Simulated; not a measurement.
Reactions of C₆H₁₄S, SMILES `CCCSCCC`.

Calculated with an electronic-structure code (gas phase, PBE0-D4/def2-TZVP geometries, no zero-point term in ΔE). CCSD(T)/CBS is the MP2 limit (def2-TZVPP, def2-QZVPP) plus CCSD(T) − MP2 in def2-TZVPP, frozen cores. This one scheme is used for every species, atoms too. For atomizations the MP2-based limit and the directly extrapolated one differ by several kJ/mol either way, and by 10 to 25 for some Ge, Se and Sn compounds, so smaller differences from it don't rank the levels. Functionals use def2-TZVPP. B3LYP here is the variant with VWN-RPA as its local correlation; programs differ in this. No spin–orbit coupling; open shells (•) take unrestricted orbitals. Spin–orbit coupling would lower the free atoms: a little for C, S. Elements past krypton have def2 core potentials. For Ge, In outer-core shells are correlated without core-valence functions, so the limit isn't a true one: a few kJ/mol of doubt a bond, and 10 to 20 or more in all where bonds break to atoms. Scalar relativity is left out up to krypton. One conformer a species, not always the lowest.

```csv
reaction,B3LYP-D4 (kJ/mol),MP2/CBS(def2) (kJ/mol)
`CCCSCCC` → 6 C• + 14 H• + S•,8149,8217
`CCCSCCC` + `C[NH][InH][Cl]` → `CC[N](C)[InH][Cl]` + `CCCSC`,19,23
`CCCSCCC` + `C=N` → `C=NCC` + `CCCSC`,4,11
`CCCSCCC` + CH₄ → `CCCSCC` + ethane,7,10
`CCCSCCC` + H₂S → `CCCS` + `CCCS`,6,9
`CCCSCCC` + H₂ → propane + `CCCS`,-64,-52
`CCCSCCC` → `CCCSCC` + `[CH2]` (triplet),425,448
`CCCSCCC` + `FC#[C][GeH3]` → `[CH3][GeH2][C]#CF` + `CCCSCC`,-35,-38
`CCCSCCC` + `CCCC=O` → `CCCC(=O)CCC` + `CCCS`,-30,-28
`CCCSCCC` + `O[SiH2]N[SiH2]Cl` → `CO[SiH2]N[SiH2]Cl` + `CCCSCC`,43,60
```

Task: Give the CCSD(T)/CBS values in the same order. (An estimate is asked.)

Result: The calculation gave: 8148, 22, 12, 9, 9, -59, 436, -35, -30, 55 kJ/mol.

Largest T1 diagnostic: 0.015, for `C[NH][InH][Cl]`.

Wall times of runs on species here (2 to 22 atoms): PBE0-D4/def2-TZVPP single point (20 runs), 0.05 to 12 s each on 2 to 4 threads, plus one NVIDIA H100 GPU for 5 of the runs; PBE0-D4/def2-TZVP vibrational analysis (14 runs), 0.15 s to 4.7 min each on 2 to 4 threads. They ran on various AMD EPYC, Arm Neoverse and Intel Xeon processors (where recorded). Some hosts and some GPUs were shared, so the times are rough. The program was a development build.
